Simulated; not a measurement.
Reaction (formal exchange of groups at the Si–Zn bond): `[ZnH][SiH]1N[SiH2]1` + `C=O` → `O=C[SiH]1N[SiH2]1` + `[ZnH2]`

Isolated molecules relaxed with PBE0-D4/def2-TZVP; ΔE leaves out vibrations. CCSD(T)/CBS is the MP2 limit (def2-TZVPP, def2-QZVPP) plus CCSD(T) − MP2 in def2-TZVPP, frozen cores. This one scheme is used for every species. Functionals use def2-TZVPP. B3LYP here is the variant with VWN-RPA as its local correlation; programs differ in this. Scalar relativity is left out up to krypton. One conformer a species, not always the lowest.

| level | ΔE (kJ/mol) | difference from CCSD(T)/CBS |
| --- | --- | --- |
| PBE-D4 | 35.1 | -3.3 |
| r2SCAN-D4 | 31.1 | -7.3 |
| PBE0-D4 | 38.8 | 0.4 |
| B2PLYP | 34.0 | -4.4 |
| r2SCAN | 31.5 | -6.9 |
| PBE0 | 39.6 | 1.2 |
| B3LYP | 33.8 | -4.6 |
| SCS-MP2/def2-TZVPP | 33.9 | -4.5 |
| CCSD(T)/def2-TZVPP | 35.3 | -3.1 |
| SCS-MP2/def2-QZVPP | 35.3 | -3.1 |
| CCSD(T)/CBS | 38.4 | 0 |

Largest T1 diagnostic among the species: 0.016.

From PBE to PBE0 (25 % exact exchange), in def2-TZVPP and without D4, ΔE moves by +3.4 kJ/mol.

CCSD(T)/CBS has its own doubt, a few kJ/mol, so smaller differences from it don't rank the levels.

Wall times of runs on species here (3 to 10 atoms): PBE-D4/def2-TZVPP single point (4 runs), 0.4 to 2.7 s each; CCSD(T)/def2-TZVPP single point (2 runs), 1 s to 2.1 min each. They ran on 2 to 4 threads of Arm Neoverse V1 (where recorded). Some hosts were shared, and the program was a development build.
